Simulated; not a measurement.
Reactions of `CCOB(F)F`.

Gas-phase electronic energies from the program, PBE0-D4/def2-TZVP geometries. CCSD(T)/CBS adds triple-zeta CCSD(T) − MP2 to the extrapolated MP2 energy (def2 sets, frozen cores). This one scheme is used for every species. DFT in def2-TZVPP. B3LYP here is the variant with VWN-RPA as its local correlation; programs differ in this. def2 core potentials past Kr. For Br, Ge, Sb outer-core shells are correlated without core-valence functions, which leaves a few kJ/mol of doubt a bond. Scalar relativity is left out up to krypton. Each species was taken in one conformer, which may not be the lowest.

```csv
reaction,CCSD(T)/CBS(def2) (kJ/mol)
`CCOB(F)F` + `N#Cc1ccccc1` → `FB(F)c1ccccc1` + `CCOC#N`,175
`CCOB(F)F` + `N[SiH3]` → `FB(F)N[SiH3]` + `CCO`,20
`CCOB(F)F` + H₂O → `OB(F)F` + `CCO`,?
`CCOB(F)F` + HBr → `FB(F)Br` + `CCO`,71
`CCOB(F)F` + `CC(=O)O` → `CC(=O)OB(F)F` + `CCO`,47
`CCOB(F)F` + `O[SiH](O)O` → `CO[SiH](O)O` + `COB(F)F`,71
`CCOB(F)F` + `[CH3][SbH][OH]` → `CC[O][SbH][CH3]` + `OB(F)F`,0
`CCOB(F)F` + `[OH][Ge]([OH])([SiH3])[Cl]` → `C[O][Ge]([OH])([SiH3])[Cl]` + `COB(F)F`,?
```

Q: Fill in the missing values. (Best estimate.)

A: The calculation gave: `CCOB(F)F` + H₂O → `OB(F)F` + `CCO`: +8.0 kJ/mol; `CCOB(F)F` + `[OH][Ge]([OH])([SiH3])[Cl]` → `C[O][Ge]([OH])([SiH3])[Cl]` + `COB(F)F`: +69.9 kJ/mol.

Largest T1 diagnostic: 0.015, for `CC(=O)O`.

Wall times of runs on species here: PBE0-D4/def2-TZVP vibrational analysis (18 runs), 0.8 s to 4.2 min each. They ran on 2 to 4 threads of various AMD EPYC, Arm Neoverse and Intel Xeon processors (where recorded), plus one NVIDIA H100 GPU for 2 of the runs. Some shared hosts and GPUs; development build.
